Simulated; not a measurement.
Harmonic frequencies (cm⁻¹) at PBE0-D4/def2-TZVP from the program: 60, 103, 191, 238, 356, 442, 488, 574, 620, 674, 703, 903, 919, 937, 939, 969, 1038, 1166, 1288, 1366, 1933, 2240, 2249, 2270, 2557, 2633, 3762.

Each molecule was computed in one conformer, which needn't be the lowest.

Q: Which molecule is it?
A. `N=C([SiH3])BO`
B. `B[Si]1(O)CN1`
C. `B/N=C(/O)[SiH3]`
D. `CNC(O)S`

A: C.

Wall times of runs on species here: PBE0-D4/def2-TZVP vibrational analysis (4 runs), 2.2 to 3 min each. They ran on 4 threads of Arm Neoverse V2 or virtual AMD Turin (where recorded). Some shared hosts; development build.
